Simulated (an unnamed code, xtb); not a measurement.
One start, two levels: Al(Me)(OSiH3), ligands placed rigidly round Al1: bent 150, second arrangement.

```xyz
10

Al    -0.1784    -0.9383    -0.0201
C      0.0884    -2.0407     1.6724
H      1.1080    -1.8746     2.0326
H     -0.0496    -3.1179     1.5553
H     -0.5898    -1.7068     2.4643
O     -0.1294     0.5494    -0.8209
Si    -0.0737     2.0020    -1.5767
H      0.4613     1.7662    -2.9172
H      0.8079     2.8507    -0.7753
H     -1.4448     2.5101    -1.6143
```
Charge 0, spin multiplicity 2.

With GFN2-xTB as run in xtb the first stationary point (very flat minimum (lowest mode 8i cm⁻¹; its symmetry is not resolved)) lies 1.07 kcal/mol below the start; the intended bonds are there, in a shape that is bent, 130°; point group C1.

**Question.** What does PBE0/def2-TZVP, unrestricted as run in the unnamed code give from the same start?

**Answer.** The same connectivity: the first stationary point (minimum) lies 12.0 kcal/mol below the start; the intended bonds are there, in a shape that is bent, 117°; point group Cs.
Distances (Å): Al1–C2 1.968, Al1–O6 1.697, C2–H3 1.095, C2–H4 1.091, C2–H5 1.095, O6–Si7 1.625, Si7–H8 1.489, Si7–H9 1.488, Si7–H10 1.488; angles (°): C2–Al1–O6 116.8, Al1–C2–H3 109.1, Al1–C2–H4 112.9, Al1–C2–H5 109.1, H3–C2–H4 108.9, H3–C2–H5 107.9, H4–C2–H5 108.8, Al1–O6–Si7 163.5, O6–Si7–H8 111.1, O6–Si7–H9 110.0, O6–Si7–H10 110.0, H8–Si7–H9 108.5, H8–Si7–H10 108.5, H9–Si7–H10 108.7. GFN2-xTB: This xTB method has no spin polarisation; the multiplicity only sets the occupations.
PBE0: <S²> = 0.75. Bonds are judged by distance (1.2 times the sum of covalent radii, 1.32 for bridging hydrogen, 1.5 where pieces are held stiffly; atoms across a flat four-ring of two O, N, S or halogen bridges, and doubly bridged s-block atoms, are not joined).
